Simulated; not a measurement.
One start relaxed at several levels (unnamed code in def2-TZVP; correlated levels with the program's default frozen cores; the program runs unrestricted): CH4Si, multiplicity 3.

```xyz
6

C     -0.8892    -0.0033     0.0050
Si     0.7681     0.0079    -0.0214
H     -1.4347    -0.9440     0.1259
H     -1.4582     0.8850    -0.0634
H      1.4909     1.3189    -0.1318
H      1.5231    -1.2645     0.0858
```
Charge 0, spin multiplicity 3.

MP2 started from a stationary point reached with r2SCANh/def2-TZVP; CCSD(T) started from a stationary point reached with r2SCANh/def2-TZVP. Bonds are judged by distance (1.2 times the sum of covalent radii, 1.32 for bridging hydrogen, 1.5 where pieces are held stiffly; atoms across a flat four-ring of two O, N, S or halogen bridges, and doubly bridged s-block atoms, are not joined).

The multiplicity alone is fixed; the levels may sit in different spatial states.

| level | first stationary point | lowering from it (kcal/mol) | final structure | point group | C–Si bonds (Å) | C–H bonds (Å) | Si–H bonds (Å) | lowest mode (cm⁻¹) | rough cost (core-s, shared machine) |
|---|---|---|---|---|---|---|---|---|---|
| r2SCANh | minimum | 0.0 | same bonds | Cs | 1.841 | 1.083 to 1.086 | 1.490 | 349 | 200 |
| CAM-B3LYP | minimum | 0.0 | same bonds | Cs | 1.840 | 1.083 to 1.086 | 1.486 | 346 | 100 |
| MP2 | minimum | 0.0 | same bonds | Cs | 1.850 | 1.082 to 1.085 | 1.483 | 328 | 200 (from a pre-relaxed start) |
| CCSD(T) | minimum | 0.0 | same bonds | Cs | [?] | [?] | [?] | [?] | 3000 (from a pre-relaxed start) |

Question: Estimate the withheld CCSD(T) entries.

Answer: 
- CCSD(T), C–Si bonds (Å): 1.853
- CCSD(T), C–H bonds (Å): 1.086 to 1.089
- CCSD(T), Si–H bonds (Å): 1.488
- CCSD(T), lowest mode (cm⁻¹): 334

r2SCANh: At this level the state lies 29.0 kcal/mol above the end found at multiplicity 1.
r2SCANh: At the end point <S²> = 2.01.
CAM-B3LYP: At this level the state lies 33.9 kcal/mol above the end found at multiplicity 1.
CAM-B3LYP: At the end point <S²> = 2.00.
MP2: At this level the state lies 38.8 kcal/mol above the end found at multiplicity 1.
MP2, CCSD(T): At the end point <S²> of the reference = 2.01.
CCSD(T): At this level the state lies 37.5 kcal/mol above the end found at multiplicity 1.
